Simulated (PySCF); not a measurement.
[Pb(mal)]+ at several levels of theory

Computed with PySCF 2.14.0 (density fitting, no spin-orbit coupling) at the geometry relaxed with PBE0:

```xyz
9
[Pb(mal)]+ (singlet)
Pb    0.0000    0.0000   -0.4366
O     1.4475    0.0000    1.2267
O    -1.4475    0.0000    1.2267
C     1.2373    0.0000    2.4869
C    -1.2373    0.0000    2.4869
C     0.0000    0.0000    3.1336
H     2.1499    0.0000    3.1068
H    -2.1499    0.0000    3.1068
H     0.0000    0.0000    4.2245
```

| level | basis | state | HOMO (eV) | gap (eV) | charge on Pb1 (e) | dipole about the centre of mass (D) | largest force component (eV/Å) |
| --- | --- | --- | --- | --- | --- | --- | --- |
| PBE0 | Pb def2-SVP with ECP60, O def2-SVP, C def2-SVP, H def2-SVP | singlet | -12.01 | 4.30 | 1.20 | 1.70 | 0.01 |
| M06-L | the same | singlet | -11.10 | 3.01 | 1.24 | 1.36 | 0.50 |
| PBE0 | Pb def2-TZVP with ECP60, O def2-TZVP, C def2-TZVP, H def2-TZVP | singlet | -11.99 | 4.30 | 1.17 | 1.77 | 0.68 |

Charges are Mulliken's, which hang on the basis. The relaxation used the grid (50, 194), these runs (75, 302) or, all-electron (x2c bases, spin-free X2C Hamiltonian), (99, 590).

(1) What does TPSSh with Pb def2-SVP with ECP60, O def2-SVP, C def2-SVP, H def2-SVP give here?

Results:

(1) state singlet, HOMO (eV) -11.42, gap (eV) 3.41, charge on Pb1 (e) 1.16, dipole about the centre of mass (D) 1.87, largest force component (eV/Å) 0.51. Time: 8.3 s on 2 threads of Intel(R) Xeon(R) 6975P-C (Granite Rapids) (shared host), from an already converged density.
